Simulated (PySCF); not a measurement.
The aim was a calculation of F4Se, charge +1, doublet, at a GFN2-xTB geometry (a state made from the parent by changing its charge; the spin is typed, not shown lowest) with MN15/6-31G** (PySCF).

PySCF was given this input:
```python
from pyscf import gto, scf, dft

mol = gto.M(
    atom='''
Se
F  1 1.646404
F  5 1.832682 2 89.844331
F  1 1.646404 2 99.397767 3 -89.816449
F  1 1.832682 2 89.844331 3 -179.632897
''',
    basis='6-31g**',
    charge=1,
    spin=1,
    verbose=4,
)

mf = dft.UKS(mol)
mf.xc = 'mn15'
mf.kernel()
```

What the program printed (banner, timings and long lists left out):

```
Traceback (most recent call last):
  File "input.py", line 3, in <module>
  File "site-packages/pyscf/gto/mole.py", line 119, in M
  File "site-packages/pyscf/gto/mole.py", line 2558, in build
  File "site-packages/pyscf/gto/mole.py", line 392, in format_atom
  File "site-packages/pyscf/gto/mole.py", line 4050, in from_zmatrix
IndexError: list index out of range
```

Problem. What went wrong, and how is it mended?

Solution. Row 3 of the Z-matrix refers to an atom that comes later. The program stops before any SCF cycle: `IndexError: list index out of range`. Mend: refer to earlier atoms only.
```diff
 F  1 1.646404
-F  5 1.832682 2 89.844331
+F  1 1.832682 2 89.844331
 F  1 1.646404 2 99.397767 3 -89.816449
```
The mended run converges to -2800.09043 Eh.
